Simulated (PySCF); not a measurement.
Compound: Sn(vinyl)(SiH3)3, C₂H₁₂Si₃Sn.
Bonds: Sn1–C2, Sn1–Si7, Sn1–Si11, Sn1–Si15, C2–C3. Hydrogens: H4 on C2; H5, H6 on C3; H8, H9, H10 on Si7; H12, H13, H14 on Si11; H16, H17, H18 on Si15.

Method used: PBE0-D3(BJ)/def2-SVP geometry optimisation, gas phase, def2 core potentials past Kr (PySCF 2.14.0).

Task: List the bond lengths, angles and torsions at this level.

Result: 
```json
{"bond": "Sn1–C2", "length (Å)": "2.151"}
{"bond": "Sn1–Si7, Sn1–Si11, Sn1–Si15", "length (Å)": "2.568"}
{"bond": "C2–C3", "length (Å)": "1.335"}
{"bond": "C2–H4", "length (Å)": "1.097"}
{"bond": "C3–H5", "length (Å)": "1.097"}
{"bond": "C3–H6", "length (Å)": "1.097"}
{"bond": "Si7–H8 and 8 like bonds", "length (Å)": "1.496"}
```

Bonds in one row agree within 0.01 Å and their mean is given. A selection of angles:
```json
{"angle": "C2–Sn1–Si7", "degrees": "108.3"}
{"angle": "C2–Sn1–Si11", "degrees": "109.8"}
{"angle": "Si7–Sn1–Si11", "degrees": "111.5"}
{"angle": "Si7–Sn1–Si15", "degrees": "108.6"}
{"angle": "Sn1–C2–C3", "degrees": "123.1"}
{"angle": "Sn1–C2–H4", "degrees": "117.9"}
{"angle": "C3–C2–H4", "degrees": "118.9"}
{"angle": "C2–C3–H5", "degrees": "122.6"}
{"angle": "C2–C3–H6", "degrees": "121.7"}
{"angle": "H5–C3–H6", "degrees": "115.7"}
{"angle": "Sn1–Si7–H8", "degrees": "109.6"}
{"angle": "Sn1–Si7–H9", "degrees": "111.0"}
{"angle": "H8–Si7–H9", "degrees": "108.6"}
{"angle": "H8–Si7–H10", "degrees": "108.4"}
```

Dihedral angles: Si7–Sn1–C2–C3 -55° (synclinal). The mirror-image conformer, all signs reversed, is as good.

Sn1 (tin bonded to C and 3 Si) is tetrahedral (angles from 108.3° to 111.5°). All 3 Si–Sn bonds measure 2.567 to 2.569 Å. Si7 (silicon bonded to Sn and 3 H) is tetrahedral (angles from 108.4° to 111.0°).

Point group: near Cs, missed by 0.20 Å at most; the miss may be what the optimiser left on a soft mode. Not checked by PBE0-D3(BJ)/def2-SVP frequencies. One conformer, not necessarily the lowest (Sn1–C2–C3–H 0° and 180°).

The PBE0-D3(BJ)/def2-SVP geometry optimisation behind this (18 atoms in its input) needed 5.6 min of wall time on one thread of Arm Neoverse V2, with a peak memory of 0.71 GiB. The host was shared with other jobs, which can slow a run.
